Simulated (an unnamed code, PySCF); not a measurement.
Reaction R1 + 2 R2 → P1, each structure at its B3LYP-D3(BJ)/def2-TZVP stationary point, reached from a drawn start (curvature not checked).
R1: AuH3OS (SMILES [OH2]->[Au][SH]), charge 0, multiplicity 1.
P1, AuH7O3S (SMILES O.O.[OH2]->[Au][SH]) (charge 0, multiplicity 1, Z-matrix in Å and degrees):
```
O
H 1 0.9812
H 1 0.9815 2 108.95
O 2 1.8003 1 157.34 3 117.71
H 4 0.9637 2 119.71 1 110.03
H 4 0.9670 5 105.93 2 112.76
O 3 1.8041 1 158.25 2 -129.66
H 7 0.9638 3 118.71 1 108.08
H 7 0.9664 8 105.56 3 113.31
Au 1 2.1701 2 105.04 3 -112.89
S 10 2.2609 2 156.90 1 -174.08
H 11 1.3464 10 96.85 2 -124.80
```
R2, H2O (SMILES O) (charge 0, multiplicity 1):
```xyz
3

O      0.000     0.000     0.390
H      0.000     0.765    -0.195
H      0.000    -0.765    -0.195
```

P less R. No zero-point or thermal terms; no spin–orbit coupling. One arrangement of each flexible species, with no search for the lowest. No counterpoise correction.

The values were computed with the unnamed code (Gaussian basis) for Hartree–Fock, density functionals and correlated methods; PySCF for the D3/D4 terms. Each number belongs to the level named beside it. Elements past Kr take the def2 small-core potentials, without spin–orbit coupling.

```csv
level,reaction energy (kJ/mol)
HF/def2-TZVPPD,-50.7
SVWN5/def2-TZVPPD,-131.8
PBE/def2-TZVPPD,-85.8
PBE-D4/def2-TZVPPD,-94.5
r2SCAN/def2-TZVPPD,-91.9
B3LYP/def2-TZVPPD,-73.8
PBE0-D3(BJ)/def2-TZVPPD,?
CAM-B3LYP-D3(BJ)/def2-TZVPPD,?
wB97X-V/def2-TZVPPD,?
```

**Question.** Complete the blanks.

**Answer.** 
- PBE0-D3(BJ)/def2-TZVPPD, reaction energy (kJ/mol): -91.5
- CAM-B3LYP-D3(BJ)/def2-TZVPPD, reaction energy (kJ/mol): -92.4
- wB97X-V/def2-TZVPPD, reaction energy (kJ/mol): -86.6

The unnamed code is an electronic-structure program.
